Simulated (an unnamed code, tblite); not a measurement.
Cost and result up the ladder for C12H8ClI (relaxed from a model of dibenziodolium chloride, whose bonding it doesn't keep) (22 atoms). Charge 0, multiplicity 1. Geometry: r2SCAN-D4/def2-SVP.

Cartesian coordinates in Å:
```
Cl -0.7263 -1.1702 -2.4191
C -2.3152 2.3469 -1.3350
C -1.7053 2.5934 -0.1019
C -0.7948 1.6719 0.4186
C -0.4802 0.4907 -0.2713
C -1.0995 0.2710 -1.5147
C -2.0124 1.1850 -2.0473
I -1.9318 -2.0740 1.2869
C 0.1191 -1.6340 0.9889
C 1.0695 -2.5156 1.5128
C 2.4293 -2.2414 1.3471
C 2.8342 -1.0911 0.6660
C 1.8760 -0.2187 0.1483
C 0.5011 -0.4726 0.2944
H -3.0312 3.0618 -1.7504
H -1.9395 3.5033 0.4574
H -0.3184 1.8528 1.3867
H -2.4738 0.9768 -3.0154
H 0.7479 -3.4110 2.0498
H 3.1707 -2.9340 1.7558
H 3.8975 -0.8722 0.5350
H 2.1832 0.6813 -0.3928
```

The unnamed code on 4 threads of Arm Neoverse V1 on a shared host; xTB runs through tblite. Times are rough, summed over both states, and most runs start from the orbitals of an earlier one. PBE0-D4/def2-TZVP serves as the yardstick here, not as an exact answer. The other state is a doublet.

In the def2 sets I takes a core potential; there is no spin–orbit coupling. The xTB rows come from tblite. HOMO above LUMO, or a gap near zero within one spin, warns that the state may not be the lowest or that an electron is smeared out.

Raw xTB energies of ions are shifted by several eV.

```
                         level  functions  vertical IE (eV)  difference from PBE0-D4/def2-TZVP (eV)                                     remarks
                      GFN1-xTB         82             13.57                                    5.22                                           –
                      GFN2-xTB         74             12.98                                    4.63                                           –
PBE-D4/def2-TZVP (with forces)        507              8.01                                   -0.34  gap within one spin near zero (+1 doublet)
             PBE0-D4/def2-TZVP        507              8.35                                    0.00                                           –
```

Q: Estimate how long each takes.

A: PBE-D4/def2-TZVP (with forces) 46 s; PBE0-D4/def2-TZVP 2.3 min. On shared hardware such times vary by a factor of up to 3.
